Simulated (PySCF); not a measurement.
How methods differ on the ionisation energy of Po

Po [Xe] 4f14 5d10 6s2 6p4 (3P) → Po⁺ [Xe] 4f14 5d10 6s2 6p3 (4S), as a difference of total energies. All numbers are calculated (PySCF 2.14, scalar relativity through the core potential, in def2-TZVPPD with the def2 core potential (60 electrons)). Correlated levels: valence: 5s2 5p6 5d10 frozen. The calculations carry no spin-orbit coupling.

Question: Order these methods by the ionisation energy they give, lowest first.
A. UHF
B. SCS-MP2 (valence)
C. MP2 (valence)
D. CCSD(T) (valence)

Answer: A (7.257 eV), C (7.867 eV), B (7.923 eV), D (8.013 eV).

Spin-orbit coupling is strong in these open shells (close to jj coupling). The scalar numbers leave it out and a first-order estimate fails, so it can dominate the gap to the real levels.

Errors of the correlated levels include the incompleteness of this basis and the frozen core.

For comparison: 8.418 eV (measured; NIST Atomic Spectra Database, ionization energies).
